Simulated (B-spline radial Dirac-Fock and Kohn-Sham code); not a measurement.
## Mt⁴⁺: input and output of one calculation

ΔSCF core binding energies without Breit or QED terms, calculated with a radial finite-basis atomic code. Keys: rel is the Hamiltonian (dirac, or spin-free x2c and nr, where L3 and M5 stand for the whole 2p and 3d shells), method is hf or an exchange,correlation pair (spin-unpolarised, also for the hole states), nuc the nuclear model, radius_factor scales its radius, rmax is the box in bohr, h the logarithmic mesh step, order the B-spline order, points the quadrature points per cell, c_factor scales the speed of light, and damp, ndamp, maxit and tol steer the iteration. The run stops when the commutator error falls below 10·tol·max(1, Z/10), or the numerical noise floor, and the energy has settled to about 1e-8 Ha; the virial ratio is −V/T.

Input (task.json):

```json
{"items": [{"Z": 109, "q": 4, "cfg": [[1, 0, 2], [2, 0, 2], [2, 1, 6], [3, 0, 2], [3, 1, 6], [3, 2, 10], [4, 0, 2], [4, 1, 6], [4, 2, 10], [4, 3, 14], [5, 0, 2], [5, 1, 6], [5, 2, 10], [5, 3, 14], [6, 0, 2], [6, 1, 6], [6, 2, 5]], "A": 277, "rrms": 6.0196, "do": "settings", "holes": ["K", "L3", "M5"],
  "settings": [{"rel": "dirac", "method": "hf", "nuc": "fermi", "radius_factor": 1.0, "rmax": 45.0, "h": 0.3, "order": 4, "points": 10, "c_factor": 1.0, "maxit": 97, "damp": 0.5, "ndamp": 3, "tol": 1e-08}]}]}
```

Command: `python xray2_run.py task.json out`

Ground-state iterations:

```
iter   energy (Ha)        error
   1   -43912.67212021  7.78e+00
   2   -43921.24697616  4.03e-01
   3   -43921.76896905  1.68e-01
   4   -43921.83210468  7.08e-02
   5   -43921.84095637  1.51e-02
   6   -43921.84171239  1.21e-03
   7   -43921.84172121  3.16e-04
   8   -43921.84172241  8.29e-05
   9   -43921.84172247  2.99e-06
  10   -43921.84172247  2.43e-07
```

The ground state converged in 10 iterations, with total energy -43921.84172 Ha, virial ratio 1.72252 and highest orbital energy -50.55 eV. ΔSCF binding energies: K (1s) 178725.4 eV, L3 (2p3/2) 25692.2 eV, M5 (3d5/2) 5792.3 eV.

Question: One setting is unsound. Which, and why?

Answer: order is too low for an accurate radial basis. With the default settings (Dirac Hartree-Fock): The ground state converged in 10 iterations, with total energy -43922.24484 Ha, virial ratio 1.72252 and highest orbital energy -50.55 eV. ΔSCF binding energies: K (1s) 178725.2 eV, L3 (2p3/2) 25691.9 eV, M5 (3d5/2) 5791.9 eV.
